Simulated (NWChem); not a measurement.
|  | SMILES | formula | geometry optimised at |
|---|---|---|---|
| A | FB(I)I | BI2F | PBE0/def2-SVP |
| B | N[SiH](O)Br | SiNH4OBr | PBE0/def2-SVP |
| C | N[SiH](O)F | SiNH4OF | PBE0/def2-SVP |
| D | N[SiH](O)Cl | SiNH4OCl | PBE0/def2-SVP |

### Question
Rank by vertical ionisation energy (ΔSCF), lowest first, as NWChem gives it at PBE0/def2-SVP; def2 core potentials past Kr. Flexible species stand in one conformer each, which need not be the lowest.

### Answer
A (9.72 eV), B (9.92 eV), D (10.16 eV), C (10.46 eV)
